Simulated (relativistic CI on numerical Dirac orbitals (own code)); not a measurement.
# One change at a time: Fm LXIX

Base calculation: Dirac-Coulomb-Breit CI, orbitals from a KLI potential per configuration, model QED (radiative potential, 1s self-energy scaled to tabulated hydrogen-like ionisation energies), unscaled Slater integrals.

Configuration list (outside the closed core [Ar] 3d10): 4s²4p², 4s²4p4d, 4s4p³, 4s²4d², 4p⁴, 4s²4p4f, 4s4p²4d, 4s²4f², 4s4p²4f, 4p²4d², 4s²4d4f, 4s4p4d², 4p³4d, 4p²4f², 4s4p4d4f, 4p³4f, 4s4p4f², 4s²4d5s, 4p²4d4f, 4s²4p5s, 4s²4f5s, 4s²4p5p, 4s4p4d5s, 4p³5s, 4s²4p5d, 4s4p²5s, 4s4p4f5s, 4s²4p5f, 4p²4d5s, 4s²4p5g, 4s4p²5p, 4s²5s², 4p²4f5s, 4s4p²5d, 4s²4p6s, 4s4p²5f. Levels of other configurations are missing.

The lowest level and the first level of each name with at least 55 % of one term (blank where a level has no safe partner in the second run):

| Level | Base (eV) | Shift (eV) |
| --- | --- | --- |
| 4s²4p² ³P0 | 0.00 | 0.00 |
| 4s²4p² ³P1 | 487.91 | -0.05 |
| 4s²4p² ¹D2 | 494.30 | -0.05 |
| 4s²4p4d ³F°2 | 736.03 | +1.08 |
| 4s²4p² ³P2 | 987.33 | -0.07 |
| 4s²4p² ¹S0 | 1001.64 | -0.07 |
| 4s²4p4f ³G3 | 1113.57 | +1.12 |
| 4s4p³ ³D°3 | 1154.89 | +4.02 |
| 4s4p³ ³P°0 | 1163.28 | +3.93 |
| 4s4p³ ¹D°2 | 1177.97 | +3.84 |
| 4s²4p4d ³P°0 | 1253.29 | +1.20 |
| 4s²4p4d ³F°4 | 1330.08 | +0.85 |
| 4p⁴ ³P2 | 1349.26 | +7.77 |
| 4s²4p4d ³D°3 | 1357.34 | +0.89 |
| 4s²4p4d ¹P°1 | 1362.67 | +0.88 |
| 4s4p²4d ⁵D0 | 1383.70 | +5.45 |
| 4s4p²4d ³P0 | 1449.10 | +5.07 |
| 4s4p²4d ³G5 | 1494.42 | +4.96 |

At this charge energies of transitions that change n are usually good to better than 1 %, and those within a shell (Δn = 0) to a few per cent.

One thing was changed in a second run, which moved the levels as shown. Which?
A. Breit term removed
B. QED terms removed
C. configuration mixing switched off

B. QED terms removed. QED shifts follow the density of s (and p1/2) electrons at the nucleus, so configurations move by their count of such electrons; where none moves, the smaller shifts of p3/2 electrons and of j = l + 1/2 against j = l − 1/2 set the pattern.

LS names give the leading component of a level, which can be under half, so a name can repeat, a term be missing and a line seem to break the LS rules.

Timing: of two timed runs behind this, the shorter needed 1.4 s of wall time and the longer 2.3 s, on one thread (processor not recorded).
